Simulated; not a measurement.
Reactions of H4O3Si, SMILES `O[SiH](O)O`.

Calculated with an electronic-structure code (gas phase, PBE0-D4/def2-TZVP geometries, no zero-point term in ΔE). CCSD(T)/CBS is the MP2 limit (def2-TZVPP, def2-QZVPP) plus CCSD(T) − MP2 in def2-TZVPP, frozen cores. This one scheme is used for every species. Functionals use def2-TZVPP. Open shells (•) are unrestricted, without spin–orbit coupling. For Ge outer-core shells are correlated without core-valence functions, which leaves a few kJ/mol of doubt a bond. Scalar relativity is left out up to krypton. Each species was taken in one conformer, which may not be the lowest.

```tsv
reaction	CCSD(T)/CBS(def2) (eV)
`O[SiH](O)O` + `N[SiH2]F` → `O[SiH](O)N[SiH2]F` + H₂O	0.39
`O[SiH](O)O` + `[OH][GeH3]` → `O[SiH](O)[O][GeH3]` + H₂O	-0.22
`O[SiH](O)O` + `F[C](F)F`• → `[O][SiH](O)O`• + `FC(F)F`	?
`O[SiH](O)O` + `CC#C[SiH3]` → `O[SiH](O)C#C[SiH3]` + CH₃OH	1.67
`O[SiH](O)O` + `O[SiH](O)F` → `O[SiH](O)O[SiH](O)F` + H₂O	-0.23
```

(1) Fill in the missing values. (Best estimate.)

Largest T1 diagnostic: 0.015, for `[O][SiH](O)O`•.

## Answers

(1) The calculation gave: `O[SiH](O)O` + `F[C](F)F`• → `[O][SiH](O)O`• + `FC(F)F`: +0.68 eV.

Wall-clock times of runs on species here: PBE0-D4/def2-TZVP vibrational analysis (11 runs), 0.8 s to 2.7 min each. They ran on 2 to 4 threads of various AMD EPYC, Arm Neoverse and Intel Xeon processors (where recorded), plus one NVIDIA H100 GPU for one of the runs. Some shared hosts and GPUs; development build.
